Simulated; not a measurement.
Isolated molecules relaxed with PBE0-D4/def2-TZVP; ΔE leaves out vibrations. CBS: MP2 limit from def2 TZ/QZ plus the TZ coupled-cluster correction, frozen cores. DFT in def2-TZVPP. B3LYP here is the variant with VWN-RPA as its local correlation; programs differ in this. Elements past krypton have def2 core potentials. For Br, Ga, Sn outer-core shells are correlated without core-valence functions, which leaves a few kJ/mol of doubt a bond. Scalar relativity is left out up to krypton. Each species was taken in one conformer, which may not be the lowest.

Consider the redistribution: `C[N](C)[SnH2][OH]` + `C[N](C)[Ga]([Br])[Br]` → `C[N](C)[SnH2][N](C)C` + `[OH][Ga]([Br])[Br]`.

```json
{"level": "PBE-D4", "ΔE (kJ/mol)": "25.4", "difference from CCSD(T)/CBS": "-2.4"}
{"level": "r2SCAN-D4", "ΔE (kJ/mol)": "25.8", "difference from CCSD(T)/CBS": "-2.0"}
{"level": "ωB97X-V", "ΔE (kJ/mol)": "24.1", "difference from CCSD(T)/CBS": "-3.7"}
{"level": "ωB97M-V", "ΔE (kJ/mol)": "23.9", "difference from CCSD(T)/CBS": "-3.9"}
{"level": "B2PLYP", "ΔE (kJ/mol)": "26.4", "difference from CCSD(T)/CBS": "-1.4"}
{"level": "PBE", "ΔE (kJ/mol)": "26.9", "difference from CCSD(T)/CBS": "-0.9"}
{"level": "r2SCAN", "ΔE (kJ/mol)": "26.7", "difference from CCSD(T)/CBS": "-1.1"}
{"level": "PBE0", "ΔE (kJ/mol)": "26.1", "difference from CCSD(T)/CBS": "-1.7"}
{"level": "B3LYP", "ΔE (kJ/mol)": "27.3", "difference from CCSD(T)/CBS": "-0.5"}
{"level": "SCS-MP2/def2-TZVPP", "ΔE (kJ/mol)": "24.3", "difference from CCSD(T)/CBS": "-3.5"}
{"level": "CCSD/def2-TZVPP", "ΔE (kJ/mol)": "24.0", "difference from CCSD(T)/CBS": "-3.8"}
{"level": "HF/def2-QZVPP", "ΔE (kJ/mol)": "23.2", "difference from CCSD(T)/CBS": "-4.6"}
{"level": "MP2/def2-QZVPP", "ΔE (kJ/mol)": "26.3", "difference from CCSD(T)/CBS": "-1.5"}
{"level": "SCS-MP2/def2-QZVPP", "ΔE (kJ/mol)": "26.2", "difference from CCSD(T)/CBS": "-1.6"}
{"level": "HF/CBS(def2)", "ΔE (kJ/mol)": "23.3", "difference from CCSD(T)/CBS": "-4.5"}
{"level": "MP2/CBS(def2)", "ΔE (kJ/mol)": "27.8", "difference from CCSD(T)/CBS": "0.0"}
{"level": "CCSD(T)/CBS", "ΔE (kJ/mol)": "27.8", "difference from CCSD(T)/CBS": "0"}
```

Largest T1 diagnostic among the species: 0.013.

CCSD(T)/CBS has its own doubt, a few kJ/mol and more with outer-core shells, so smaller differences from it don't rank the levels.

Wall times of runs on species here (5 to 21 atoms): PBE-D4/def2-TZVPP single point (4 runs), 1.8 to 3.4 s each on 2 to 4 threads, plus one NVIDIA H100 GPU for 3 of the runs; B97M-V/def2-TZVPP single point (3 runs), 5.5 to 9.5 s each on 2 to 4 threads, plus one NVIDIA H100 GPU for 2 of the runs; wB97M-V/def2-TZVPP single point (4 runs), 3.3 to 15 s each on 2 to 4 threads, plus one NVIDIA H100 GPU for 3 of the runs; PBE0-D4/def2-TZVP vibrational analysis (2 runs), 1.9 to 3.1 min each on 2 to 4 threads, plus one NVIDIA H100 GPU for one of the runs. The processor was AMD EPYC 7R13 (where recorded). Some hosts and some GPUs were shared, and the program was a development build.
